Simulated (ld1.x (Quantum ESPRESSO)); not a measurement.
## PBE PAW dataset for mercury, scalar-relativistic all-electron reference.

Input for ld1.x (Quantum ESPRESSO) 7.5:

```
&input
   title='Hg', zed=80., rel=1, dft='PBE', iswitch=3,
   config='[Xe] 4f14 5d10 6s2 6p0 6d-2',
   nld=3, rlderiv=2.70, eminld=-3.0, emaxld=5.0, deld=0.02
 /
 &inputp
   pseudotype=3, lpaw=.true., tm=.true., lloc=-1, rcloc=1.40,
   nlcc=.false.,
   which_augfun='BESSEL', rmatch_augfun=1.10,
   file_pseudopw='Hg.UPF', file_wfcaegen='ae.wfc', file_wfcncgen='nc.wfc', file_beta='beta', file_chi='chi', file_wfcusgen='us.wfc'
 /
5
6S  1  0   2.00   0.00  1.80  2.50  0.0
6S  1  0   0.00   1.10  1.80  2.50  0.0
6P  2  1   0.00   0.00  1.05  1.25  0.0
6P  2  1   0.00   1.00  1.05  1.25  0.0
6D  3  2  -2.00   0.40  1.55  1.95  0.0
 &test
   configts(1)='6s2 6p0'
 /
```

Command:

```bash
ld1.x < Hg.in > Hg.out
```

Resulting log (shortened: banner, matrices, multipoles, cross overlaps and the repeated all-electron block are left out):

```
[... start of the log left out ...]
     s(4D/4D) =  1.000000  <r> =   0.4489  <r2> =    0.2327  r(max) =   0.4037
     s(4F/4F) =  1.000000  <r> =   0.4825  <r2> =    0.2810  r(max) =   0.3653
     s(5D/5D) =  1.000000  <r> =   1.4992  <r2> =    2.6878  r(max) =   1.1682
     s(6S/6S) =  1.000000  <r> =   2.6974  <r2> =    8.3850  r(max) =   2.2100
     s(6P/6P) =  1.000000  <r> =   4.5917  <r2> =   25.5296  r(max) =   3.3383

     ------------------------ End of All-electron run ------------------------

     --------------------- Generating PAW atomic setup --------------------

      Generating local potential from pseudized AE potential:
      Matching radius rcloc =   1.4000

      Local pseudo, rcloc= 1.409 Estimated cut-off energy=    12.87 Ry

      Computing core charge for PAW:

       r > 2.35 : true rho core
       r < 2.35 : rho core = a sin(br)/r    a=   1.69  b=   1.13

      Integrated core pseudo-charge :   4.73
      Wfc-us  6S rcutus= 2.504  Estimated cut-off energy=     7.40 Ry
      Wfc-us  6S rcutus= 2.504  Estimated cut-off energy=    11.23 Ry
      Wfc-us  6P rcutus= 1.244  Estimated cut-off energy=    73.33 Ry
      Wfc-us  6P rcutus= 1.244  Estimated cut-off energy=    78.97 Ry
      Wfc-us  6D rcutus= 1.950  Estimated cut-off energy=    42.60 Ry

     Required augmentation: BESSEL   radius:    1.100000
     Suggested rho cutoff for augmentation:  80.40 Ry

 %%%%%%%%%%%%%%%%%%%%%%%%%%%%%%%%%%%%%%%%%%%%%%%%%%%%%%%%%%%%%%%%%%%%%%%%%%%%%%
     Error in routine new_paw_hamiltonian (1):
     negative rho
 %%%%%%%%%%%%%%%%%%%%%%%%%%%%%%%%%%%%%%%%%%%%%%%%%%%%%%%%%%%%%%%%%%%%%%%%%%%%%%

     stopping ...
```

The run stopped because the spherical valence density built from the smooth waves and the augmentation charge turned negative at some radius.

The run took about 0.19 s on one core of a shared server CPU.
